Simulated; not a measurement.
Reactions of C2H7FOSi2, SMILES `C=C[SiH2]O[SiH2]F`.

Isolated molecules relaxed with PBE0-D4/def2-TZVP; ΔE leaves out vibrations. CCSD(T)/CBS is the MP2 limit (def2-TZVPP, def2-QZVPP) plus CCSD(T) − MP2 in def2-TZVPP, frozen cores. This one scheme is used for every species. For As outer-core shells are correlated without core-valence functions, which leaves a few kJ/mol of doubt a bond. Scalar relativity is left out up to krypton. One conformer a species, not always the lowest.

Order these by ΔE at CCSD(T)/CBS, lowest first. (Estimate.)
A. `C=C[SiH2]O[SiH2]F` + `Cl[SiH2]S[SiH](Cl)Cl` → `F[SiH2]O[SiH2]Cl` + `C=C[SiH](Cl)S[SiH2]Cl`
B. `C=C[SiH2]O[SiH2]F` + `B[SiH](F)OC` → `B[SiH2]O[SiH2]F` + `C=C[SiH](F)OC`
C. `C=C[SiH2]O[SiH2]F` + `CC(C)CF` → `F[SiH2]O[SiH2]F` + `C=CCC(C)C`
D. `C=C[SiH2]O[SiH2]F` + `N[Si](F)(Cl)Cl` → `F[SiH2]N[Si](F)(Cl)Cl` + `C=C[SiH2]O`
E. `C=C[SiH2]O[SiH2]F` + `[SiH3][AsH2]` → `F[SiH2]O[SiH3]` + `C=C[SiH2][AsH2]`
F. `C=C[SiH2]O[SiH2]F` + `OCF` → `FCO[SiH2]F` + `C=C[SiH2]O`
G. `C=C[SiH2]O[SiH2]F` + `N[SiH3]` → `C=C[SiH2]N[SiH3]` + `O[SiH2]F`
H. `C=C[SiH2]O[SiH2]F` + `C=CC=N` → `C=C[SiH2]O[SiH3]` + `C=CC(=N)F`

C (-196.4 kJ/mol), A (-22.4 kJ/mol), B (-6.3 kJ/mol), E (+4.9 kJ/mol), F (+29.1 kJ/mol), G (+47.2 kJ/mol), D (+59.2 kJ/mol), H (+177.3 kJ/mol).

Largest T1 diagnostic: 0.013, for `C=CC(=N)F`.

Wall times of runs on species here: CCSD(T)/def2-QZVPP single point (2 runs), 49 s to 3.9 min each. They ran on 3 to 4 threads of Arm Neoverse V2 (where recorded), plus one NVIDIA H100 GPU for one of the runs. Some shared hosts and GPUs; development build.
